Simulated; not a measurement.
Exchange energies: the exact (Fock) value of the Kohn-Sham orbitals and density-functional approximations, in hartree. Species: Pa58+ [Ar] 3d10 4s2 4p3; Eu [Xe] 4f7 6s2. Calculated with a radial shooting solver on a logarithmic mesh with Libxc functionals: non-relativistic Kohn-Sham, PBE, spin-polarised, spherical densities, point nucleus. Every spin shell is full or empty, so the densities are truly spherical. Functionals are evaluated on that one density, not self-consistently.

functional,Pa58+,Eu
exact,-293.770,-230.294
LDA,-279.39,-220.63
B88,-293.83,-230.74
PBE,-292.45,-229.75
PBEsol,-287.10,-225.93
revPBE,-292.96,-230.00
PW91,-293.64,-230.69
OPTX,-297.80,-234.17
AM05,-280.58,-221.22
SOGGA,-287.04,-225.91
B86b,-293.68,-230.64
G96,-294.87,-231.57
TPSS,-292.66,-229.78
SCAN,-293.99,-230.80
MS2,-291.81,-229.14

Run times: of two timed runs behind this, the shorter took 0.21 s of wall time and the longer 0.34 s, on one thread (processor not recorded).
